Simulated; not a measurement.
Species: the sulfur ion S3+. Configuration: [Ne] 3s2 3p1 (the NIST ground configuration). Method: scalar-relativistic Kohn-Sham, PBE, spin-polarised, spherical densities, finite nucleus; open shells are filled with parallel spins first; Fermi nuclear charge, rms radius 3.2611 fm; computed with a radial shooting solver on a logarithmic mesh with Libxc functionals.

Local quantities along the radius. ELF = 1/(1 + alpha^2) is the electron localisation function; alpha = (tau - tau_W)/tau_unif compares the Pauli kinetic energy density with that of the uniform gas (summed over spins); 4 pi r^2 rho is in e/bohr; r v_xc is r times the local exchange-correlation potential of spin up (hartree bohr). tau is taken from the large components.

r (bohr)    ELF    alpha  4 pi r^2 rho    r v_xc
0.006377  1.000  0.01115         1.156   -0.1174
0.00719   1.000  0.01151         1.429   -0.1272
0.008106  1.000  0.01195         1.761   -0.1379
0.00914   1.000  0.01247         2.162   -0.1499
0.01031   1.000  0.01310         2.644   -0.1630
0.01153   1.000  0.01380         3.176   -0.1763
0.013     1.000  0.01470         3.846   -0.1920
0.01465   1.000  0.01579         4.630   -0.2089
0.01652   1.000  0.01713         5.535   -0.2273
0.01863   1.000  0.01878         6.568   -0.2471
0.021     1.000  0.02085         7.728   -0.2682
0.02368   0.999  0.02346         9.007   -0.2905
0.02649   0.999  0.02657         10.29   -0.3124
0.02986   0.999  0.03086         11.73   -0.3367
0.03367   0.999  0.03655         13.20   -0.3616
0.03796   0.998  0.04424         14.63   -0.3866
0.0428    0.997  0.05486         15.94   -0.4114
0.04826   0.995  0.06987         17.06   -0.4352
0.05441   0.992  0.09165         17.88   -0.4573
0.06086   0.985   0.1215         18.31   -0.4758
0.06862   0.972   0.1695         18.36   -0.4925
0.07737   0.944   0.2444         17.95   -0.5053
0.08724   0.884   0.3625         17.12   -0.5140
0.09836   0.769   0.5480         15.97   -0.5188
0.1109    0.594   0.8270         14.66   -0.5204
0.125     0.408    1.204         13.40   -0.5194
0.1399    0.286    1.582         12.49   -0.5160
0.1577    0.226    1.851         11.98   -0.5125
0.1778    0.233    1.817         12.10   -0.5258
0.2005    0.305    1.510         12.84   -0.5736
0.226     0.440    1.129         14.07   -0.6429
0.2548    0.599   0.8178         15.51   -0.7117
0.2873    0.728   0.6114         16.80   -0.7725
0.3214    0.804   0.4939         17.52   -0.8184
0.3624    0.848   0.4233         17.49   -0.8523
0.4086    0.866   0.3935         16.50   -0.8678
0.4606    0.862   0.3998         14.61   -0.8622
0.5194    0.830   0.4527         12.09   -0.8344
0.5856    0.741   0.5906         9.332   -0.7865
0.6603    0.545   0.9132         6.768   -0.7282
0.7385    0.296    1.541         4.848   -0.6786
0.8327    0.132    2.568         3.457   -0.6256
0.9388    0.095    3.079         2.733   -0.5546
1.059     0.161    2.281         2.497   -0.6172
1.193     0.404    1.214         2.491   -0.7331
1.346     0.720   0.6242         2.470   -0.7996
1.517     0.865   0.3950         2.285   -0.8264
1.697     0.898   0.3362         1.940   -0.8082
1.913     0.886   0.3583         1.455   -0.7409
2.157     0.831   0.4515        0.9637   -0.6424
2.432     0.708   0.6426        0.5597   -0.5551
2.743     0.493    1.015        0.2830   -0.5064
3.092     0.241    1.775        0.1231   -0.4731
3.486     0.077    3.457       0.04523   -0.4119
3.9       0.019    7.152       0.01502   -0.3248
4.397     0.003    17.60      0.003777   -0.2251
4.957     0.000    49.63     0.0007586   -0.1410
5.589     0.000    162.7     0.0001189  -0.08039

On this mesh the ELF has minima near r = 0.16, 0.94 bohr, which separate the shells, and maxima near 0.41 (0.87), 1.7 (0.90).

The calculation behind this took 0.12 s of wall time on one thread (processor not recorded).
